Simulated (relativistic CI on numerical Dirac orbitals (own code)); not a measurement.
**Calculated levels, Mt38+**

These numbers are calculated, not measured: Dirac-Coulomb-Breit CI, separate exchange-only KLI orbitals for each configuration, model QED (radiative potential, 1s self-energy scaled to tabulated hydrogen-like ionisation energies), unscaled Slater integrals (own radial code, finite nucleus).

Configurations in the expansion (outside the closed core [Kr] 4d10 4f14): 5s2 5p6 5d3, 5s2 5p6 5d2 5f, 5s2 5p5 5d4, 5s2 5p6 5d2 5g, 5s2 5p6 5d2 6s, 5s2 5p5 5d3 5f, 5s 5p6 5d4, 5s2 5p6 5d 5f 6s, 5s2 5p6 5d2 6p, 5s2 5p5 5d3 5g, 5s 5p6 5d3 5f, 5s2 5p6 5d 5f 5g, 5s2 5p6 5d 6s 6p, 5s2 5p6 5d2 6d, 5s 5p6 5d3 5g, 5s2 5p6 5d2 7s, 5s2 5p6 5d2 6g, 5s 5p6 5d3 6s, 5s2 5p6 5d2 7d, 5s2 5p6 5d2 8s, 5s2 5p6 5d2 8d, 5s2 5p6 5d 5f2, 5s2 5p6 5f3, 5s2 5p6 5f2 5g, 5s2 5p6 5f2 6s, 5s2 5p5 5d 5f3, 5s2 5p6 5d 6s2, 5s2 5p6 5f 6s2, 5s2 5p6 5g 6s2, 5s2 5p5 5d 5f 6s2, 5s2 5p6 5d 6p2, 5s2 5p6 5f 6p2, 5s2 5p6 5g 6p2, 5s2 5p6 6s 6p2, 5s2 5p5 5d 5f 6p2. Double excitations out of closed p, d and f shells are left out; levels of such configurations are missing from the list, as are those of other unlisted configurations, and high levels can miss mixing partners. These lack a partner that the ground configuration has and come out too high: 5s2 5p6 5d2 6p, 5s2 5p5 5d3 5g, 5s 5p6 5d3 5f, 5s2 5p6 5d2 6d, 5s 5p6 5d3 5g.

The lowest level is 5s2 5p6 5d3 2D_3/2, with 41 % of that term; Hund's rules for 5s2 5p6 5d3 give 4F with J = 3/2, of which the calculation keeps J, while another term leads.

```tsv
No.	Configuration	Term	J	E (eV)	%	jj configuration (%)
1	5s2 5p6 5d3	2D	3/2	0.000	41	5d3/2^3 (99)
2	5s2 5p6 5d3	4F	5/2	31.080	79	5d3/2^2 5d5/2 (99)
3	5s2 5p6 5d3	4P	3/2	32.801	38	5d3/2^2 5d5/2 (99)
4	5s2 5p6 5d3	2H	9/2	34.493	49	5d3/2^2 5d5/2 (99)
5	5s2 5p6 5d3	2G	7/2	34.580	50	5d3/2^2 5d5/2 (98)
6	5s2 5p6 5d3	4P	1/2	34.638	56	5d3/2^2 5d5/2 (99)
7	5s2 5p6 5d3	2D	5/2	42.295	49	5d3/2^2 5d5/2 (98)
8	5s2 5p6 5d3	4F	7/2	65.120	70	5d3/2 5d5/2^2 (99)
9	5s2 5p6 5d3	4F	9/2	66.842	48	5d3/2 5d5/2^2 (98)
10	5s2 5p6 5d3	4P	3/2	68.231	40	5d3/2 5d5/2^2 (99)
11	5s2 5p6 5d3	2P	1/2	69.196	56	5d3/2 5d5/2^2 (99)
12	5s2 5p6 5d3	4P	5/2	69.241	47	5d3/2 5d5/2^2 (98)
13	5s2 5p6 5d3	2H	11/2	69.883	99	5d3/2 5d5/2^2 (99)
14	5s2 5p6 5d3	2D	5/2	72.540	44	5d3/2 5d5/2^2 (98)
15	5s2 5p6 5d3	2F	7/2	72.541	75	5d3/2 5d5/2^2 (99)
16	5s2 5p6 5d3	2D	3/2	79.455	83	5d3/2 5d5/2^2 (98)
17	5s2 5p6 5d3	2G	9/2	100.918	47	5d5/2^3 (99)
18	5s2 5p6 5d3	2P	3/2	105.076	44	5d5/2^3 (98)
19	5s2 5p6 5d3	2D	5/2	108.647	58	5d5/2^3 (98)
20	5p5 5d4(3P)	4P°	3/2	158.664	20	5p3/2^3 5d3/2^4 (97)
21	5p5 5d4(3P)	4D°	5/2	186.870	27	5p3/2^3 5d3/2^3 5d5/2 (96)
22	5p5 5d4(5D)	4P°	1/2	190.099	27	5p3/2^3 5d3/2^3 5d5/2 (98)
23	5p5 5d4(3P)	4D°	7/2	190.390	24	5p3/2^3 5d3/2^3 5d5/2 (95)
24	5p5 5d4(3F)	4F°	9/2	190.623	28	5p3/2^3 5d3/2^3 5d5/2 (96)
25	5p5 5d4(3P)	2D°	3/2	190.706	26	5p3/2^3 5d3/2^3 5d5/2 (97)
26	5p5 5d4(3F)	4G°	11/2	192.802	31	5p3/2^3 5d3/2^3 5d5/2 (98)
27	5p5 5d4(1G)	2G°	7/2	193.269	23	5p3/2^3 5d3/2^3 5d5/2 (96)
28	5p5 5d4(3G)	4F°	5/2	195.065	23	5p3/2^3 5d3/2^3 5d5/2 (97)
29	5p5 5d4(3F)	4D°	3/2	196.367	22	5p3/2^3 5d3/2^3 5d5/2 (93)
30	5p5 5d4(3F)	4D°	5/2	197.614	24	5p3/2^3 5d3/2^3 5d5/2 (96)
```

Energies count from the lowest computed level; ° marks odd parity. Percentages are summed over parent terms; the parents shown are those of the largest component, closed shells are left out there. Filled j subshells are mostly left out of the jj labels.

The mean weight of the leading LS term, summed over parents, in these 30 levels is 45 %, and that of the leading jj configuration (from the same eigenvectors) 98 %, so jj coupling describes them better and the LS labels are nominal.

At this charge energies of transitions that change n are usually good to better than 1 %, and those within a shell (Δn = 0) to a few per cent. Terms inside the open d or f shell come out 10 to 20 % too wide with unscaled integrals.

LS names give the leading component of a level, which can be under half, so a name can repeat, a term be missing and a line seem to break the LS rules.

Run time: the calculation behind this took 17 s on one thread of Intel Xeon Platinum 8375C (Ice Lake). The host was shared with other jobs, which can slow a run.
